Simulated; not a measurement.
# A barrier at the coupled-cluster level

Start structure (CH$_{10}$AlNSi, singlet), relaxed at PBE0-D4/def2-TZVP:

```xyz
14
angstrom
Al -0.6313 0.7991 0.7125
H -2.0033 1.4844 0.2994
C 1.0877 1.7221 0.7652
N -0.7457 -0.8524 1.3745
H -0.3279 0.1788 -1.4050
Si -0.0888 -1.2647 -1.7371
H 1.2216 2.3788 -0.0994
H 1.9297 1.0241 0.7884
H 1.1646 2.3528 1.6573
H -1.6085 -1.3552 1.5054
H 0.0193 -1.3695 1.7768
H -1.3164 -2.0447 -1.4715
H 1.0779 -1.7599 -0.9740
H 0.2212 -1.2936 -3.1924
```

The step: CH₆AlN ([CH3][AlH][NH2]) + SiH₄ → CH₈AlNSi ([CH3][Al]([NH2])[SiH3]) + H₂; bonds formed: Al1–Si6, H2–H5; bonds broken: Al1–H2, H5–Si6. Program: an electronic-structure code. Basis: def2-TZVPP and def2-QZVPP. Cores are frozen in the correlated methods. Extrapolation: Hartree–Fock as exp(−7.88 √X), correlation as X^−2.97. Energies below are by CCSD(T) at an estimated basis limit (MP2 extrapolated from triple and quadruple zeta, plus CCSD(T) − MP2 in triple zeta).

**Question.** What are the electronic barrier and the energy of the step, from the start structure to the end structure? (Judge from chemistry; the value comes from the calculation.)

**Answer.** By the calculation: Barrier 1.660 eV; step energy 0.207 eV (uphill); reverse barrier, their difference, 1.453 eV. Barrier and step energy count from the start structure, the reverse barrier from the end structure.

The saddle point: One imaginary mode of 1070i cm⁻¹.
```tsv
pair	start (Å)	saddle (Å)	end (Å)
Al1–Si6	3.25	2.64	2.45
H2–H5	2.72	1.08	0.75
Al1–H2	1.59	1.73	2.75
H5–Si6	1.50	1.92	3.70
```

Zero-point energy (harmonic, PBE0-D4): ZPE is 2.750 eV at the start and 2.680 eV at the saddle, so the barrier goes from 1.660 to 1.590 eV.

The T1 diagnostic stays at or below 0.013.

Labels in which every atom is bracketed show which atoms are joined, not bond orders.

For scale, one of the runs: CCSD(T)/def2-TZVPP, 286 basis functions, launched by `dft run in.yaml --threads 8 --pin off --events-out ev --progress --plain --max-ram 19148MiB`. The run took 98 s on 8 CPU threads of an AMD EPYC 7R43 (shared host), with 8.1 GiB of host memory at its peak.
